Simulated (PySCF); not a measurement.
Unrelated species, one level of theory. Level of theory: PySCF 2.14.0, density-fitted response routines, TDDFT CAM-B3LYP/def2-SVPD, vertical, gas phase, core orbitals frozen in the response. Geometries: GFN2-xTB; one conformer of each isolated species. Triplets are in the Tamm–Dancoff approximation. Ions are computed without counter-ions or solvent.

Problem. Rank by computed S1–T1 gap, highest first.
A. `C/C=C1C=C\1Cl`
B. `CC[SiH]1CSC1`
C. `[H]/N=C(\C)C(=C)F`
D. `C=C[Si@@](C)(F)S[SiH3]`
E. `COCC[PH2+]C`

Solution. D (1.78 eV), C (1.42 eV), A (1.18 eV), B (0.39 eV), E (0.18 eV).

```json
{"SMILES": "C=C[Si@@](C)(F)S[SiH3]", "S1−T1 (eV)": "1.78", "S1 (eV)": "6.06", "T1 (eV)": "4.28", "S1 mainly": "H→L (86%)", "T1 mainly": "H-1→L (73%)", "f(S1)": "0.002"}
{"SMILES": "[H]/N=C(\\C)C(=C)F", "S1−T1 (eV)": "1.42", "S1 (eV)": "4.71", "T1 (eV)": "3.29", "S1 mainly": "H-1→L (96%)", "T1 mainly": "H→L (93%)", "f(S1)": "0.001"}
{"SMILES": "C/C=C1C=C\\1Cl", "S1−T1 (eV)": "1.18", "S1 (eV)": "4.47", "T1 (eV)": "3.29", "S1 mainly": "H→L (98%)", "T1 mainly": "H→L (92%)", "f(S1)": "0.027"}
{"SMILES": "CC[SiH]1CSC1", "S1−T1 (eV)": "0.39", "S1 (eV)": "4.65", "T1 (eV)": "4.26", "S1 mainly": "H→L (84%)", "T1 mainly": "H→L (79%)", "f(S1)": "0.000"}
{"SMILES": "COCC[PH2+]C", "S1−T1 (eV)": "0.18", "S1 (eV)": "7.58", "T1 (eV)": "7.40", "S1 mainly": "H→L (84%)", "T1 mainly": "H→L (78%)", "f(S1)": "0.007"}
```

H and L stand for HOMO and LUMO. For `C=C[Si@@](C)(F)S[SiH3]` and `[H]/N=C(\C)C(=C)F` the leading configurations of S1 and T1 differ. Singlets come from full response and triplets from the Tamm–Dancoff approximation.

Timing: 5 timed runs behind this (TDDFT CAM-B3LYP/def2-SVPD; inputs of 11 to 18 atoms) took 18 s to 1.9 min of wall time each (median 67 s), on one thread of Arm Neoverse N1 (where recorded). Some hosts were shared with other jobs, which can slow a run.
